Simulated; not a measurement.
Input:

```yaml
crystal:
  periodic: [false, false, false]
  atoms:
    - { symbol: "N", position_ang: [-2.1368, 0.6419, -0.2822] }
    - { symbol: Si, position_ang: [-0.96, 0.0993, -1.456] }
    - { symbol: Te, position_ang: [1.2726, 0.8461, -0.7455] }
    - { symbol: C, position_ang: [1.2619, -0.3843, 1.0149] }
    - { symbol: O, position_ang: [2.3903, -0.3376, 1.7151] }
    - { symbol: H, position_ang: [-1.9626, 0.2673, 0.6272] }
    - { symbol: H, position_ang: [-2.0074, 1.7169, -0.1837] }
    - { symbol: H, position_ang: [-0.9563, -1.3495, -1.5199] }
    - { symbol: H, position_ang: [-1.2403, 0.6703, -2.7454] }
    - { symbol: H, position_ang: [0.9703, -1.4438, 0.7489] }
    - { symbol: H, position_ang: [0.354, -0.0258, 1.6844] }
    - { symbol: H, position_ang: [3.0913, -0.7559, 1.1763] }
basis:
  gaussian: { orbitals: def2-SVP }
hamiltonian:
  xc: pbe
  dispersion: d4
relax:
  f_tol: 0.015
  max_steps: 40
output:
  orbitals: {}
```

Launched with:

```bash
$ dft run input.yaml --threads 2 --pin off --max-ram 3072MiB --backend cpu --events-out ev --progress --plain --runs-dir out
```

Hardware: 2 threads of Intel(R) Xeon(R) Platinum 8488C (Sapphire Rapids) (shared host).

Q: Roughly how long does this run take, and how much memory?

A: 79 s, with a peak of 0.21 GiB, for 40 ionic steps.
